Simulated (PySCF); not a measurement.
Two species compared at the same levels of theory.

First species: propyl lactate, C₆H₁₂O₃.
InChI=1S/C6H12O3/c1-3-4-9-6(8)5(2)7/h5,7H,3-4H2,1-2H3/t5-/m0/s1

Second species: C5H7F3OSi.
Numbering: `[CH2:1]=[C:2]1[C@@H:3]([O:4][SiH2:5][F:6])[C@H:7]1[CH:8]([F:9])[F:10]` (hydrogens: H11, H12 on C1; H13 on C3; H14, H15 on Si5; H16 on C7; H17 on C8)

Levels: PBE0/pcSseg-1 for HOMO energy, LUMO energy and HOMO–LUMO gap. Geometries: GFN2-xTB. All species are isolated and taken at one optimised geometry, non-relativistic unless stated; the electronic structure was computed with PySCF and density fitting.

Dipoles, sizes and rotational constants follow the conformer. The torsions of the flexible species, by atom-mapped SMILES:
- `[CH2:1]=[C:2]1[C@@H:3]([O:4][SiH2:5][F:6])[C@H:7]1[CH:8]([F:9])[F:10]`: C2–C3–O4–Si5 -21°, C3–O4–Si5–F6 63°, C3–C7–C8–F9 -92°

The conformers of `CCCOC(=O)[C@H](C)O` aren't listed.

| property | column X | column Y |
| --- | --- | --- |
| HOMO energy | -8.20 eV | -7.82 eV |
| LUMO energy | -0.79 eV | 0.11 eV |
| HOMO–LUMO gap | 7.41 eV | 7.93 eV |

(1) Which column belongs to which species?

(2) How does each property change from the first species to the second?

## Answers

(1) Column X is the second species and column Y the first. The first has 21 atoms and 72 electrons, the second 17 and 86.

(2) HOMO energy -0.38 eV; LUMO energy -0.90 eV; HOMO–LUMO gap -0.52 eV.

Of two timed runs behind this (PBE0/pcSseg-1 NMR shielding; inputs of 17 to 21 atoms), the shorter needed 48 s of wall time and the longer 67 s, on one thread of Arm Neoverse N1 or Arm Neoverse V1. The hosts were shared with other jobs.
